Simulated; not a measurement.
Z-matrix (Å, degrees):
```
C
B 1 1.518
Te 1 2.254 2 64.4
H 1 1.086 2 121.2 3 -101.5
H 1 1.086 2 121.2 3 101.5
F 2 1.305 1 141.8 3 -180.0
```

Charge 0, multiplicity 1. Te takes the def2 core potential.

(1) List the PBE0/def2-TZVPP orbital energies in eV (the Gaussian-basis code of the program). (Best estimate.)

Results:

(1) The program gave: Occupied: -675.00, -279.09, -187.08, -171.78, -120.77, -120.61, -120.51, -43.94, -43.92, -43.80, -43.66, -43.66, -34.68, -20.97, -16.73, -16.00, -13.75, -13.67, -12.55, -12.42, -8.37, -7.67, -6.59. Lowest empty: -1.46, -0.94, 0.69, 1.44, 2.18, 2.47, 2.92, 3.84.
